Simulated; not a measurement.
Se+, 33 electrons, occupied as [Ar] 3d10 4s2 4p2.5 5s0.5 (fractional occupations, a model configuration).

Calculated with a radial shooting solver on a logarithmic mesh with Libxc functionals: Dirac Kohn-Sham, LDA (Slater exchange, VWN5 correlation), spin-unpolarised, spherical densities, finite nucleus; open shells are shared between the two j in proportion to 2j + 1; Fermi nuclear charge, rms radius 4.14 fm.

Energy parts (hartree):
| part | energy |
|---|---|
| total | -2426.33312 |
| kinetic | 2483.60392 |
| electron-nucleus | -5846.22755 |
| Hartree | 1020.56452 |
| exchange-correlation | -84.27401 |

Orbitals (lengths in bohr, moments of r in powers of bohr):
orbital,occ.,eigenvalue (hartree),<r^2>
1s1/2,2,-459.1058,0.002623
2s1/2,2,-59.43830,0.04535
2p1/2,2,-53.42733,0.03492
2p3/2,4,-51.89564,0.03638
3s1/2,2,-8.30324,0.3810
3p1/2,2,-6.24677,0.3992
3p3/2,4,-6.03043,0.4138
3d3/2,4,-2.47050,0.4920
3d5/2,6,-2.43749,0.4988
4s1/2,2,-1.07790,3.370
4p1/2,0.833333,-0.65748,4.823
4p3/2,1.66667,-0.63972,4.995
5s1/2,0.5,-0.23837,25.13

The highest occupied level is 5s1/2 at -6.486 eV. Summed over all electrons, <r^2> = 40.14 bohr^2, which gives a Langevin (diamagnetic) susceptibility term of -31.8 x 10^-6 cm^3/mol. The density falls to 0.001 e/bohr^3 at r = 4.21 bohr.

Time and hardware: the run behind this took 0.12 s of wall time on one thread (processor not recorded).
